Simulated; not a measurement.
The numbers below are computed, except where a source is named.
Db0.25+, 104.75 electrons, occupied as [Rn] 5f14 7s2 6d(up 2, down 0.75) (fractional occupations, a model configuration).

Code: a radial shooting solver on a logarithmic mesh with Libxc functionals. Model: scalar-relativistic Kohn-Sham, PBE, spin-polarised, spherical densities, finite nucleus; Fermi nuclear charge, rms radius 5.96 fm (estimated from 0.836 A^(1/3) + 0.57 fm).

Energy parts (hartree):
part                        energy
total                  -39448.1978
kinetic                 49650.0517
electron-nucleus      -102838.6544
Hartree                 14343.6591
exchange-correlation     -603.2542

Orbitals (lengths in bohr, moments of r in powers of bohr; r(max) is where P^2 peaks):
| orbital | occ. | eigenvalue (hartree) | r(max) |
|---|---|---|---|
| 1s up | 1 | -5939.815 | 0.006214 |
| 1s down | 1 | -5939.815 | 0.006214 |
| 2s up | 1 | -1172.344 | 0.03880 |
| 2s down | 1 | -1172.343 | 0.03880 |
| 2p up | 3 | -918.9086 | 0.03476 |
| 2p down | 3 | -918.9079 | 0.03476 |
| 3s up | 1 | -308.1928 | 0.1112 |
| 3s down | 1 | -308.1926 | 0.1112 |
| 3p up | 3 | -239.8258 | 0.1176 |
| 3p down | 3 | -239.8256 | 0.1176 |
| 3d up | 5 | -192.3981 | 0.09689 |
| 3d down | 5 | -192.3976 | 0.09689 |
| 4s up | 1 | -84.55519 | 0.2463 |
| 4s down | 1 | -84.55465 | 0.2463 |
| 4p up | 3 | -62.35939 | 0.2703 |
| 4p down | 3 | -62.35891 | 0.2703 |
| 4d up | 5 | -44.28199 | 0.2727 |
| 4d down | 5 | -44.28141 | 0.2727 |
| 4f up | 7 | -26.60542 | 0.2316 |
| 4f down | 7 | -26.60489 | 0.2316 |
| 5s up | 1 | -20.31082 | 0.4962 |
| 5s down | 1 | -20.30950 | 0.4962 |
| 5p up | 3 | -13.08265 | 0.5605 |
| 5p down | 3 | -13.08160 | 0.5605 |
| 5d up | 5 | -6.73272 | 0.6209 |
| 5d down | 5 | -6.73175 | 0.6209 |
| 5f up | 7 | -0.93708 | 0.7217 |
| 5f down | 7 | -0.93284 | 0.7215 |
| 6s up | 1 | -3.15444 | 1.022 |
| 6s down | 1 | -3.14642 | 1.021 |
| 6p up | 3 | -1.43540 | 1.250 |
| 6p down | 3 | -1.41836 | 1.247 |
| 6d up | 2 | -0.18283 | 1.823 |
| 6d down | 0.75 | -0.15872 | 1.817 |
| 7s up | 1 | -0.30332 | 2.608 |
| 7s down | 1 | -0.28143 | 2.626 |

The highest occupied level is 6d down at -4.319 eV. The density falls to 0.001 e/bohr^3 at r = 4.79 bohr.

The calculation behind this needed 0.34 s of wall time on one thread (processor not recorded).
